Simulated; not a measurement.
Input (CCSD(T)/aug-cc-pVDZ):

Input:
```yaml
crystal:
  periodic: [false, false, false]
  atoms:
    - {symbol: C, position_ang: [-1.50946924, 0.13525764, -0.02954702]}
    - {symbol: C, position_ang: [-0.14239834, -0.47916042, -0.10548602]}
    - {symbol: C, position_ang: [1.02416038, 0.26214254, -0.58559615]}
    - {symbol: O, position_ang: [0.83826806, 0.01922124, 0.81226500]}
    - {symbol: H, position_ang: [-2.05693779, -0.25112328, 0.83255523]}
    - {symbol: H, position_ang: [-2.08462067, -0.10001904, -0.92820269]}
    - {symbol: H, position_ang: [-1.43877541, 1.21922918, 0.06660483]}
    - {symbol: H, position_ang: [-0.11998649, -1.56214571, -0.21072859]}
    - {symbol: H, position_ang: [0.90406969, 1.29704488, -0.89351414]}
    - {symbol: H, position_ang: [1.85634933, -0.26619438, -1.04105945]}
basis:
  gaussian:
    orbitals: aug-cc-pVDZ
total_charge: 1
magnetization: {spin_polarized: true, initial_magnetization: 1}
correlation: {method: ccsd_t, electrons: outside_noble_gas}
```

Output:

```
Functional definition: HF
integrals: 0.65 GiB planned
1437 factors; integrals over basis functions are off by at most 7.6e-4 eV
mean field: 0.59 GiB planned
mean field evaluation 1: about -5207.3050 eV, gradient 3.1e1 eV
mean field evaluation 2: about -5207.3059 eV, gradient 3.1e1 eV
mean field evaluation 4: about -5212.4471 eV, gradient 4.9e0 eV
mean field evaluation 8: about -5213.2030 eV, gradient 1.7e0 eV
mean field evaluation 16: about -5213.9295 eV, gradient 1.7e-2 eV
mean field evaluation 32: about -5212.7837 eV, gradient 2.7e0 eV
mean field evaluation 64: about -5212.6988 eV, gradient 1.3e-1 eV
mean field evaluation 96: about -5212.7047 eV, gradient 7.8e-1 eV
mean field -5213.92947794 eV, -191.6083741858 hartree, gradient 1.8e-6 eV, S^2 0.762972; 3 other end points of the search recorded, 0 dependent functions left out
4 core orbitals not correlated
reference -5213.92947794 eV, -191.6083741858 hartree; 12, 11 occupied and 130, 131 virtual orbitals, 1437 factors
second order -15.45714299 eV of doubles, -0.00000000 eV of singles
coupled cluster: 2.71 GiB planned
cycle   1  -16.29928707 eV  change   -8.4e-1 eV  update   9.9e-2
cycle   2  -16.79502487 eV  change   -5.0e-1 eV  update   3.3e-2
cycle   3  -16.92301815 eV  change   -1.3e-1 eV  update   2.4e-2
cycle   4  -16.93812600 eV  change   -1.5e-2 eV  update   1.3e-2
cycle   5  -16.94233256 eV  change   -4.2e-3 eV  update   6.3e-3
cycle   6  -16.94526691 eV  change   -2.9e-3 eV  update   3.0e-3
cycle   7  -16.94556657 eV  change   -3.0e-4 eV  update   2.1e-3
cycle   8  -16.94613478 eV  change   -5.7e-4 eV  update   1.6e-3
cycle   9  -16.94642079 eV  change   -2.9e-4 eV  update   1.1e-3
cycle  10  -16.94657447 eV  change   -1.5e-4 eV  update   8.6e-4
cycle  11  -16.94699664 eV  change   -4.2e-4 eV  update   6.8e-4
cycle  12  -16.94719726 eV  change   -2.0e-4 eV  update   4.9e-4
cycle  13  -16.94722200 eV  change   -2.5e-5 eV  update   3.0e-4
cycle  14  -16.94702086 eV  change    2.0e-4 eV  update   1.7e-4
cycle  15  -16.94690703 eV  change    1.1e-4 eV  update   8.9e-5
cycle  16  -16.94695159 eV  change   -4.5e-5 eV  update   4.5e-5
cycle  17  -16.94695824 eV  change   -6.7e-6 eV  update   2.3e-5
perturbative correction -0.58241617 eV, -0.0214033995 hartree
Total energy: -5231.45885235 eV, -192.2525668138 hartree
```

This state (charge 1, doublet) is run at the relaxed geometry of the species with charge 0 and multiplicity 1.
